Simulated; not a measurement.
Ag4+, configuration [Ar] 3d10 4s2 4p4 4d9 (not the ground configuration). Calculated with a radial shooting solver on a logarithmic mesh with Libxc functionals: Dirac Kohn-Sham, LDA (Slater exchange, Perdew-Wang correlation), spin-unpolarised, spherical densities, finite nucleus; open shells are shared between the two j in proportion to 2j + 1; Fermi nuclear charge, rms radius 4.5454 fm.

Normalised radial functions P(r) = r R(r) (large component), r in bohr:

r	4p1/2	4d3/2
0.005016	0.0186	0.0002
0.007665	0.0360	0.0006
0.01171	0.0692	0.0017
0.0179	0.1289	0.0053
0.02735	0.2246	0.0158
0.04146	0.3438	0.0434
0.06335	0.4247	0.1104
0.0968	0.3149	0.2426
0.1479	-0.1061	0.4267
0.2242	-0.5863	0.5246
0.3426	-0.4660	0.2907
0.5236	0.4695	-0.3411
0.8	1.1665	-0.9223
1.213	0.8506	-0.9230
1.853	0.2530	-0.4864
2.832	0.0253	-0.1201
4.327	0.0005	-0.0098
6.559	0.0000	-0.0002

4p1/2: eigenvalue -120.58 eV, 2 radial nodes at r = 0.136, 0.434 bohr, <r> = 0.950 bohr, 90 % of the charge inside 1.40 bohr. 4d3/2: eigenvalue -62.624 eV, 1 radial node at r = 0.426 bohr, <r> = 1.17 bohr, 90 % of the charge inside 1.80 bohr.

Cost: the run behind this took 0.08 s of wall time on one thread (processor not recorded).
